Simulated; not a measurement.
All-electron atom: Ac in [Hg] 6p5 6d1 7s2 7d1 (not the ground configuration). Calculated with a radial shooting solver on a logarithmic mesh with Libxc functionals: scalar-relativistic Kohn-Sham, r2SCAN, spin-polarised, spherical densities, finite nucleus; open shells are filled with parallel spins first (spin-orbit coupling, left out, can overturn this in heavy ions); meta-GGA in the generalised Kohn-Sham scheme; Fermi nuclear charge, rms radius 5.6697 fm.

Normalised radial functions P(r) = r R(r), r in bohr:

| r | 6p down | 7s up | 6d up |
|---|---|---|---|
| 0.001141 | 0.0023 | 0.0255 | 0.0000 |
| 0.00136 | 0.0030 | 0.0285 | 0.0000 |
| 0.001622 | 0.0040 | 0.0316 | 0.0000 |
| 0.001934 | 0.0053 | 0.0349 | 0.0000 |
| 0.002306 | 0.0070 | 0.0382 | 0.0001 |
| 0.00275 | 0.0093 | 0.0415 | 0.0001 |
| 0.003279 | 0.0122 | 0.0444 | 0.0002 |
| 0.00391 | 0.0161 | 0.0469 | 0.0002 |
| 0.004662 | 0.0210 | 0.0487 | 0.0004 |
| 0.00556 | 0.0274 | 0.0492 | 0.0006 |
| 0.00663 | 0.0355 | 0.0482 | 0.0010 |
| 0.007905 | 0.0455 | 0.0450 | 0.0015 |
| 0.009352 | 0.0572 | 0.0395 | 0.0023 |
| 0.01115 | 0.0717 | 0.0307 | 0.0036 |
| 0.0133 | 0.0883 | 0.0184 | 0.0056 |
| 0.01586 | 0.1065 | 0.0028 | 0.0086 |
| 0.01891 | 0.1250 | -0.0156 | 0.0130 |
| 0.02255 | 0.1416 | -0.0354 | 0.0194 |
| 0.02688 | 0.1529 | -0.0543 | 0.0284 |
| 0.03206 | 0.1546 | -0.0686 | 0.0406 |
| 0.03823 | 0.1416 | -0.0743 | 0.0563 |
| 0.04558 | 0.1092 | -0.0671 | 0.0756 |
| 0.05436 | 0.0548 | -0.0443 | 0.0971 |
| 0.06481 | -0.0189 | -0.0067 | 0.1182 |
| 0.07729 | -0.1019 | 0.0394 | 0.1341 |
| 0.09216 | -0.1754 | 0.0819 | 0.1382 |
| 0.1099 | -0.2139 | 0.1042 | 0.1231 |
| 0.131 | -0.1928 | 0.0914 | 0.0827 |
| 0.1563 | -0.1010 | 0.0387 | 0.0170 |
| 0.1863 | 0.0462 | -0.0409 | -0.0652 |
| 0.2222 | 0.2018 | -0.1159 | -0.1440 |
| 0.2649 | 0.2977 | -0.1464 | -0.1923 |
| 0.3159 | 0.2740 | -0.1055 | -0.1847 |
| 0.3767 | 0.1152 | 0.0004 | -0.1100 |
| 0.4492 | -0.1296 | 0.1261 | 0.0188 |
| 0.5357 | -0.3591 | 0.2061 | 0.1657 |
| 0.6388 | -0.4606 | 0.1874 | 0.2802 |
| 0.7617 | -0.3661 | 0.0629 | 0.3153 |
| 0.9083 | -0.0887 | -0.1190 | 0.2474 |
| 1.083 | 0.2803 | -0.2749 | 0.0852 |
| 1.291 | 0.6176 | -0.3272 | -0.1350 |
| 1.54 | 0.8210 | -0.2392 | -0.3601 |
| 1.836 | 0.8474 | -0.0324 | -0.5390 |
| 2.19 | 0.7245 | 0.2261 | -0.6378 |
| 2.59 | 0.5349 | 0.4441 | -0.6481 |
| 3.089 | 0.3333 | 0.5825 | -0.5852 |
| 3.683 | 0.1789 | 0.6008 | -0.4733 |
| 4.392 | 0.0841 | 0.5137 | -0.3406 |
| 5.237 | 0.0326 | 0.3690 | -0.2156 |
| 6.245 | 0.0101 | 0.2224 | -0.1180 |
| 7.447 | 0.0025 | 0.1128 | -0.0557 |
| 8.88 | 0.0005 | 0.0475 | -0.0223 |
| 10.59 | 0.0001 | 0.0161 | -0.0074 |
| 12.63 | 0.0000 | 0.0042 | -0.0019 |
| 15.06 | 0.0000 | 0.0008 | -0.0004 |
| 17.95 | 0.0000 | 0.0001 | -0.0001 |
| 21.41 | 0.0000 | 0.0000 | 0.0000 |
| 25.53 | 0.0000 | 0.0000 | 0.0000 |
| 30.44 | 0.0000 | 0.0000 | 0.0000 |
| 36.3 | 0.0000 | 0.0000 | 0.0000 |

6p down: eigenvalue -25.819 eV, 4 radial nodes at r = 0.0622, 0.177, 0.411, 0.949 bohr, <r> = 1.93 bohr, 90 % of the charge inside 2.78 bohr. 7s up: eigenvalue -7.418 eV, 6 radial nodes at r = 0.0163, 0.0666, 0.171, 0.377, 0.812, 1.88 bohr, <r> = 3.84 bohr, 90 % of the charge inside 5.49 bohr. 6d up: eigenvalue -6.952 eV, 3 radial nodes at r = 0.162, 0.439, 1.16 bohr, <r> = 2.94 bohr, 90 % of the charge inside 4.42 bohr.

Timing: the run behind this took 0.47 s of wall time on one thread (processor not recorded).
